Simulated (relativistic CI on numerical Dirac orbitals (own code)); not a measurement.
**Inner-shell lines of Md85+**

Method of calculation: Dirac-Coulomb-Breit CI, separate exchange-only KLI orbitals for each configuration, a model potential for QED, unscaled Slater integrals (own radial code, finite nucleus).

CI space (outside the closed core 1s2 2s2): 2p6 3s2 3p4, 2p5 3s2 3p4 3d, 2p5 3s2 3p4 4s, 2p5 3s2 3p4 4d, 2p5 3s 3p5 3d, 2p5 3s 3p5 4d, 2p5 3s 3p5 4s. Levels of other configurations are missing.

The table holds the strongest lines. The upper levels have an inner-shell vacancy. Auger decay, open to those above the ionisation limit, is not computed, and radiative decays to configurations outside the model are missing too. Absolute energies can be off by a few tenths of a per cent, so close lines can change order. LS names give the leading component, which can be well under half, for lower levels too. Brackets number the levels in order of energy.

| λ (Å) | Upper | Lower | A (s⁻¹) | gA (s⁻¹) |
| --- | --- | --- | --- | --- |
| 0.704951 | 2p5 3s2 3p4 3d 3D°_3 [32] | 2p6 3s2 3p4 3P_2 [1] | 3.23e+15 | 2.26e+16 |
| 0.703922 | 2p5 3s2 3p4 3d 1F°_3 [106] | 2p6 3s2 3p4 1D_2 [4] | 4.93e+15 | 3.45e+16 |
| 0.703786 | 2p5 3s2 3p4 3d 3P°_2 [104] | 2p6 3s2 3p4 3P_1 [3] | 6.18e+15 | 3.09e+16 |
| 0.703782 | 2p5 3s2 3p4 3d 3D°_3 [38] | 2p6 3s2 3p4 3P_2 [1] | 3.22e+15 | 2.25e+16 |
| 0.703554 | 2p5 3s2 3p4 3d 1P°_1 [43] | 2p6 3s2 3p4 1S_0 [2] | 8.70e+15 | 2.61e+16 |
| 0.703225 | 2p5 3s2 3p4 3d 3P°_2 [40] | 2p6 3s2 3p4 3P_2 [1] | 8.22e+15 | 4.11e+16 |
| 0.70303 | 2p5 3s2 3p4 3d 3S°_1 [41] | 2p6 3s2 3p4 3P_2 [1] | 8.37e+15 | 2.51e+16 |
| 0.703022 | 2p5 3s2 3p4 3d 1D°_2 [113] | 2p6 3s2 3p4 1D_2 [4] | 5.58e+15 | 2.79e+16 |
| 0.702858 | 2p5 3s2 3p4 3d 3S°_1 [112] | 2p6 3s2 3p4 3P_1 [3] | 8.17e+15 | 2.45e+16 |
| 0.702472 | 2p5 3s2 3p4 3d 3P°_1 [119] | 2p6 3s2 3p4 1D_2 [4] | 4.64e+15 | 1.39e+16 |
| 0.702434 | 2p5 3s2 3p4 3d 3D°_1 [175] | 2p6 3s2 3p4 3P_0 [5] | 9.58e+15 | 2.87e+16 |
| 0.70243 | 2p5 3s2 3p4 3d 3P°_1 [120] | 2p6 3s2 3p4 1D_2 [4] | 2.37e+15 | 7.12e+15 |
| 0.702416 | 2p5 3s2 3p4 3d 1D°_2 [121] | 2p6 3s2 3p4 1D_2 [4] | 1.82e+15 | 9.10e+15 |
| 0.701994 | 2p5 3s2 3p4 3d 3F°_3 [123] | 2p6 3s2 3p4 1D_2 [4] | 3.82e+15 | 2.67e+16 |
| 0.701825 | 2p5 3s2 3p4 3d 3D°_3 [44] | 2p6 3s2 3p4 3P_2 [1] | 2.19e+15 | 1.53e+16 |
| 0.701675 | 2p5 3s2 3p4 3d 3P°_2 [122] | 2p6 3s2 3p4 3P_1 [3] | 1.79e+15 | 8.96e+15 |
| 0.542483 | 2p5 3s2 3p4 4d 3D°_3 [231] | 2p6 3s2 3p4 3P_2 [1] | 1.65e+15 | 1.16e+16 |
| 0.542363 | 2p5 3s2 3p4 4d 3P°_2 [232] | 2p6 3s2 3p4 3P_2 [1] | 2.38e+15 | 1.19e+16 |
| 0.542301 | 2p5 3s2 3p4 4d 3P°_1 [233] | 2p6 3s2 3p4 3P_2 [1] | 2.81e+15 | 8.43e+15 |
| 0.540851 | 2p5 3s2 3p4 4d 1F°_3 [342] | 2p6 3s2 3p4 1D_2 [4] | 1.52e+15 | 1.06e+16 |
| 0.540827 | 2p5 3s2 3p4 4d 1D°_2 [343] | 2p6 3s2 3p4 1D_2 [4] | 1.64e+15 | 8.18e+15 |
| 0.540637 | 2p5 3s2 3p4 4d 3D°_3 [240] | 2p6 3s2 3p4 3P_2 [1] | 1.08e+15 | 7.54e+15 |
| 0.540566 | 2p5 3s2 3p4 4d 3D°_1 [477] | 2p6 3s2 3p4 3P_0 [5] | 2.92e+15 | 8.75e+15 |
| 0.528905 | 2p5 3s2 3p4 3d 3D°_2 [406] | 2p6 3s2 3p4 1D_2 [4] | 1.53e+15 | 7.64e+15 |
| 0.528791 | 2p5 3s2 3p4 3d 3P°_2 [247] | 2p6 3s2 3p4 3P_2 [1] | 5.38e+15 | 2.69e+16 |
| 0.52878 | 2p5 3s2 3p4 3d 3G°_3 [407] | 2p6 3s2 3p4 1D_2 [4] | 5.20e+15 | 3.64e+16 |
| 0.528779 | 2p5 3s2 3p4 3d 3P°_1 [249] | 2p6 3s2 3p4 3P_2 [1] | 6.21e+15 | 1.86e+16 |
| 0.528767 | 2p5 3s2 3p4 3d 3D°_1 [405] | 2p6 3s2 3p4 3P_1 [3] | 4.12e+15 | 1.24e+16 |
| 0.52867 | 2p5 3s2 3p4 3d 3D°_3 [250] | 2p6 3s2 3p4 3P_2 [1] | 6.73e+15 | 4.71e+16 |
| 0.528651 | 2p5 3s2 3p4 3d 3D°_1 [259] | 2p6 3s2 3p4 1S_0 [2] | 6.35e+15 | 1.91e+16 |
| 0.528611 | 2p5 3s2 3p4 3d 3D°_2 [406] | 2p6 3s2 3p4 3P_1 [3] | 4.03e+15 | 2.01e+16 |
| 0.528113 | 2p5 3s2 3p4 3d 3P°_1 [408] | 2p6 3s2 3p4 1D_2 [4] | 4.82e+15 | 1.45e+16 |
| 0.528085 | 2p5 3s2 3p4 3d 3P°_2 [409] | 2p6 3s2 3p4 1D_2 [4] | 4.39e+15 | 2.20e+16 |
| 0.527792 | 2p5 3s2 3p4 3d 3P°_2 [409] | 2p6 3s2 3p4 3P_1 [3] | 2.24e+15 | 1.12e+16 |
| 0.527228 | 2p5 3s2 3p4 3d 3F°_3 [412] | 2p6 3s2 3p4 1D_2 [4] | 1.51e+15 | 1.06e+16 |

Time and hardware: the calculation behind this took 1.4 s of wall time on one thread (processor not recorded).
